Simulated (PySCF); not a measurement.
Species: SnMe(NCO)3, C₄H₃N₃O₃Sn.
Structure used (PBE0-D3(BJ)/def2-SVP), in Å, numbered top down from 1:
```
atom  x, y, z in Å
Sn1    0.0475    0.0024    0.4083
C2     0.0384   -0.1101    2.5079
H3    -0.9998   -0.1712    2.8582
H4     0.5217    0.7887    2.9115
H5     0.5934   -1.0057    2.8152
N6     1.9067    0.2411   -0.3090
C7     2.6868    0.2399   -1.2276
O8     3.4872    0.2513   -2.0765
N9    -1.0439    1.5471   -0.2766
C10   -1.5645    2.0675   -1.2329
O11   -2.0908    2.6153   -2.1183
N12   -0.6887   -1.6566   -0.4587
C13   -1.2053   -2.1577   -1.4268
O14   -1.7082   -2.6958   -2.3316
```

Method used: TDDFT CAM-B3LYP/def2-SVPD, vertical, gas phase, core orbitals frozen in the response, def2 core potentials past Kr (PySCF 2.14.0, density-fitted response routines). Spin–orbit coupling is left out.

Lowest singlets, with some entries withheld (?). Orbitals of the list HOMO-3 to LUMO+2 that lie within 0.01 eV of each other are written together with a slash and their weights summed (≥ marks a lower bound); for degenerate orbitals outside that list single weights are arbitrary.

| state | E (eV) | f | main configurations (H = HOMO, L = LUMO) |
| --- | --- | --- | --- |
| S1 | 6.30 | 0.0010 | H→L (80%) |
| S2 | 6.50 | 0.044 | H-2/H-1→L (≥68%), H-4→L (11%) |
| S3 | ? | ? | ? |
| S4 | 6.71 | 0.0096 | H-3→L (62%) |
| S5 | 6.86 | 0.025 | H-4→L (58%) |
| S6 | 7.16 | 0.0067 | H-5→L (48%), H-2/H-1→L+2 (≥16%) |
| S7 | 7.24 | 0.0032 | H→L+1 (25%), H-2/H-1→L+2 (≥16%), H-5→L (9%) |
| S8 | 7.34 | 0.027 | H-2/H-1→L+1 (≥17%), H→L+2 (14%), H-2/H-1→L+2 (≥9%) |
| S9 | ? | ? | ? |
| S10 | ? | ? | ? |

(1) Fill in the withheld entries.

(2) What is the mean static polarisability from the same response equations?

(3) Which level carries the most intensity, and what share of the listed sum of f?

(4) What is the vertical ionisation energy by ΔSCF at this level?

Answers

(1) 
- S3: E = 6.58 eV; f = 0.065; H-2/H-1→L (≥74%)
- S9: E = 7.35 eV; f = 0.014; H→L+1 (20%), H-2/H-1→L+3 (≥12%), H-2/H-1→L+1 (≥8%)
- S10: E = 7.36 eV; f = 0.032; H-2/H-1→L+1 (≥36%), H→L+3 (12%)

(2) 106.7 au (15.82 Å³), with principal values 94.7, 104.9 and 120.7 au.

(3) S3, with f = 0.065 of 0.227, 29%.

(4) 10.90 eV; −ε(HOMO) is 10.19 eV.

One conformer stands for the species.

Run time: the TDDFT CAM-B3LYP/def2-SVPD run behind this (14 atoms in its input) took 21 min on one thread of AMD EPYC, with a peak memory of 1.7 GiB. The host was shared with other jobs, which can slow a run.
